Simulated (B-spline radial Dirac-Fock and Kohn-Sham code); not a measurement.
Level of theory: ΔSCF Dirac-Fock with Breit, self-energy and vacuum polarisation, finite nucleus, configuration average; a B-spline atomic structure program. Correlation energy is missing from these numbers.

Question: An atom or ion in its tabulated ground configuration has these computed binding energies (the last is its least bound level). Which is it?

```
level  binding energy (eV)
   2s               6666.1
3p1/2               1387.3
   4s                407.6
4p3/2                324.5
4d3/2                218.0
   5s                128.8
   5p                107.2
```

Answer: Ce⁷⁺: Z = 58 with 51 electrons, [Kr] 4d10 5s2 5p3.

Question: Identify the element and charge state from the binding energies below (tabulated ground configuration; the least bound level is included).

```
level  binding energy (eV)
   1s             134263.1
   2s              33704.6
   2p              30351.4
```

Answer: Pu⁸⁹⁺: Z = 94 with 5 electrons, [He] 2s2 2p1. The hydrogen-like estimate √(E/Ry) = 99.3 for the K level lies 5.3 above Z (screening lowers it, relativity raises it); the outermost level, at 30351.4 eV, points to the charge.

Question: An atom or ion in its tabulated ground configuration has these computed binding energies (the last is its least bound level). Which is it?

```
level  binding energy (eV)
   1s              94317.7
   2s              21830.9
2p1/2              21235.3
2p3/2              19007.0
   3s               8861.1
   3p               8281.1
```

Answer: Pb⁶⁹⁺: Z = 82 with 13 electrons, [Ne] 3s2 3p1. The hydrogen-like estimate √(E/Ry) = 83.3 for the K level lies 1.3 above Z (screening lowers it, relativity raises it); the outermost level, at 8281.1 eV, points to the charge.

Question: An atom or ion in its tabulated ground configuration has these computed binding energies (the last is its least bound level). Which is it?

| level | binding energy (eV) |
| --- | --- |
| 2p1/2 | 29586.4 |
| 4p3/2 | 2001.5 |
| 4f5/2 | 1155.9 |
| 4f7/2 | 1134.3 |
| 5p1/2 | 883.6 |
| 5p3/2 | 758.9 |
| 5f | 433.8 |

Answer: Lr²⁰⁺: Z = 103 with 83 electrons, [Xe] 4f14 5d10 5f3 6s2.
